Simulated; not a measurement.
Species: P VIII. Configuration: [He] 2s2 2p4.

All-electron calculation, Dirac Kohn-Sham, PBE, spin-unpolarised, spherical densities, finite nucleus; open shells are shared between the two j in proportion to 2j + 1; Fermi nuclear charge, rms radius 3.1889 fm. Program: a radial shooting solver on a logarithmic mesh with Libxc functionals.

Energy parts (hartree):
| part | energy |
|---|---|
| total | -317.45518 |
| kinetic | 318.87037 |
| electron-nucleus | -705.44642 |
| Hartree | 87.29617 |
| exchange-correlation | -18.17531 |

Orbitals (lengths in bohr, moments of r in powers of bohr; r(max) is where P^2 peaks):
orbital,occ.,eigenvalue (hartree),r(max),<r^4>,<r>,small-component weight
1s1/2,2,-83.88066,0.06760,0.0005339,0.1034,2.84e-03
2s1/2,2,-12.37674,0.4048,0.1389,0.4886,4.75e-04
2p1/2,1.33333,-10.74253,0.3347,0.1159,0.4402,4.56e-04
2p3/2,2.66667,-10.70219,0.3362,0.1175,0.4420,4.54e-04
3s1/2,0,-4.18505,1.204,5.465,1.301,1.42e-04
3p1/2,0,-3.74020,1.211,6.104,1.318,1.33e-04
3p3/2,0,-3.73237,1.214,6.153,1.321,1.32e-04

The highest occupied level is 2p3/2 at -291.22 eV. For comparison, the ionisation energy in NIST's Atomic Spectra Database is 309.6 eV (semi-empirical). In exact Kohn-Sham theory the highest level is minus the ionisation energy, but local and semilocal functionals leave it too shallow, through self-interaction and a potential that decays too fast; potentials with the right tail come closer. The density falls to 0.001 e/bohr^3 at r = 1.47 bohr. Summed over all electrons, <r^2> = 1.552 bohr^2, which gives a Langevin (diamagnetic) susceptibility term of -1.23 x 10^-6 cm^3/mol.

Beside tabulated values, note that spin-unpolarised runs miss the spin-polarisation part of the exchange energy of open shells.

Run time: the calculation behind this needed 0.07 s of wall time on one thread of Arm Neoverse N1. The host was shared with other jobs.
